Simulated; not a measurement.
Values are calculated unless marked as measured or tabulated.
Question: Code: a radial shooting solver on a logarithmic mesh with Libxc functionals. Model: scalar-relativistic Kohn-Sham, LB94 model potential, spin-unpolarised, spherical densities, finite nucleus; Fermi nuclear charge, rms radius of each element as measured or else 0.836 A^(1/3) + 0.57 fm. Response by self-consistent Sternheimer equations with the Hartree and adiabatic LDA kernel, the relativistic mass of each level held fixed and spin-orbit coupling left out. For heavy and open-shell atoms this level of theory can miss by tens of per cent. Rank Pd, Ta3+, N2+, Pa+, Am, Te+, Mo2+, Lr, Tm3+ (NIST ground configurations) by static dipole polarisability, largest first.

Answer: Lr 143.0, Am 100.3, Pa+ 71.23, Te+ 21.13, Pd 20.94, Mo2+ 9.665, Ta3+ 6.581, Tm3+ 4.641, N2+ 2.521 bohr^3.

Timing: 9 timed runs behind this took 0.13 to 4 s of wall time each (median 0.7 s), on one thread (processor not recorded).
